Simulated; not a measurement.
Reactions of `[NH2][GaH][SiH2][SiH3]`.

Computed with an electronic-structure code on PBE0-D4/def2-TZVP structures; ΔE is electronic, products minus reactants. CCSD(T)/CBS is the MP2 limit (def2-TZVPP, def2-QZVPP) plus CCSD(T) − MP2 in def2-TZVPP, frozen cores. This one scheme is used for every species. DFT in def2-TZVPP. For Ga, Ge outer-core shells are correlated without core-valence functions, which leaves a few kJ/mol of doubt a bond. Scalar relativity is left out up to krypton. One conformer a species, not always the lowest.

| reaction | CCSD(T)/CBS(def2) (kJ/mol) |
| --- | --- |
| `[NH2][GaH][SiH2][SiH3]` + `C=C=CCC` → `C=C=C[SiH2][SiH3]` + `C[CH2][GaH][NH2]` | ? |
| `[NH2][GaH][SiH2][SiH3]` → `[NH2][GaH][SiH3]` + `[SiH2]` | ? |
| `[NH2][GaH][SiH2][SiH3]` + `C=CCF` → `[NH2][GaH][SiH3]` + `C=C([SiH3])CF` | 12 |
| `[NH2][GaH][SiH2][SiH3]` + `C[CH2][GeH]` → `[SiH3][SiH2][GaH2]` + `C[CH2][Ge][NH2]` | -24 |
| `[NH2][GaH][SiH2][SiH3]` + `O[SiH2][BH][GeH3]` → `[NH2][GaH][SiH2]O` + `[SiH3][SiH2][BH][GeH3]` | 7 |
| `[NH2][GaH][SiH2][SiH3]` + `[OH][Ge][F]` → `[F][Ge][O][SiH3]` + `[NH2][GaH][SiH3]` | -86 |
| `[NH2][GaH][SiH2][SiH3]` + `[SiH3]B[SiH2][SiH3]` → `[NH2][GaH][BH][SiH3]` + `[SiH3][SiH2][SiH2][SiH3]` | 15 |
| `[NH2][GaH][SiH2][SiH3]` + `CCB(O)S` → `CCB(S)O[SiH3]` + `[NH2][GaH][SiH3]` | ? |
| `[NH2][GaH][SiH2][SiH3]` + `COBO` → `OBO[SiH2][SiH3]` + `[CH3][GaH][NH2]` | -142 |
| `[NH2][GaH][SiH2][SiH3]` + `O[SiH2]OC(O)F` → `[NH2][GaH][O][SiH2]O` + `OC(F)[SiH2][SiH3]` | -48 |

Question: Fill in the missing values. (Best estimate.)

Answer: Computed: `[NH2][GaH][SiH2][SiH3]` + `C=C=CCC` → `C=C=C[SiH2][SiH3]` + `C[CH2][GaH][NH2]`: +1.6 kJ/mol; `[NH2][GaH][SiH2][SiH3]` → `[NH2][GaH][SiH3]` + `[SiH2]`: +246.6 kJ/mol; `[NH2][GaH][SiH2][SiH3]` + `CCB(O)S` → `CCB(S)O[SiH3]` + `[NH2][GaH][SiH3]`: -75.5 kJ/mol.

Largest T1 diagnostic: 0.015, for `[SiH3]B[SiH2][SiH3]`.

Wall times of runs on species here (3 to 15 atoms): PBE0-D4/def2-TZVPP single point (27 runs), 0.25 to 5.5 s each on 2 to 4 threads, plus one NVIDIA H100 GPU for one of the runs; CCSD(T)/def2-TZVPP single point (27 runs), 0.35 s to 10 min each on 2 to 4 threads, plus one NVIDIA H100 GPU for 2 of the runs. They ran on various AMD EPYC, Arm Neoverse and Intel Xeon processors (where recorded). Some hosts and some GPUs were shared with other jobs. The program was a development build.
